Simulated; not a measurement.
Species: La III. Configuration: [Xe] 5d1 (the NIST ground configuration). Calculated with a radial shooting solver on a logarithmic mesh with Libxc functionals: Dirac Kohn-Sham, exchange-only LDA, spin-unpolarised, spherical densities, finite nucleus; open shells are shared between the two j in proportion to 2j + 1; Fermi nuclear charge, rms radius 4.855 fm.

X-ray form factor f0, the Fourier transform of the density (f0(0) = 55):

sin(theta)/lambda (1/angstrom),f0 (electrons)
0.05,54.140
0.1,51.834
0.15,48.696
0.2,45.320
0.25,42.091
0.3,39.185
0.4,34.376
0.5,30.515
0.6,27.228
0.8,22.036
1,18.563
1.25,15.723
1.5,13.468
2,9.545

Timing: the run behind this took 0.13 s on one thread (processor not recorded).
